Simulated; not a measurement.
The numbers below are computed, except where a source is named.
Question: Level of theory: scalar-relativistic Kohn-Sham, LDA (Slater exchange, Perdew-Wang correlation), spin-polarised, spherical densities, finite nucleus; open shells are filled with parallel spins first (spin-orbit coupling, left out, can overturn this in heavy ions); Fermi nuclear charge, rms radius of each element as measured or else 0.836 A^(1/3) + 0.57 fm (a radial shooting solver on a logarithmic mesh with Libxc functionals). Response by self-consistent Sternheimer equations with the Hartree and adiabatic LDA kernel, the relativistic mass of each level held fixed and spin-orbit coupling left out. Estimate the static dipole polarisabilities of Rb8+ ([Ar] 3d10 4s1) and Br6+ ([Ar] 3d10 4s1) and the C6 coefficients of the three pairs.

Answer: alpha = 1.297 and 2.114 bohr^3; C6 = 1.402 (Rb8+-Rb8+), 2.042 (Rb8+-Br6+), 2.995 (Br6+-Br6+) hartree bohr^6.

Timing: two timed runs behind this took 0.67 s of wall time each, on one thread (processor not recorded).
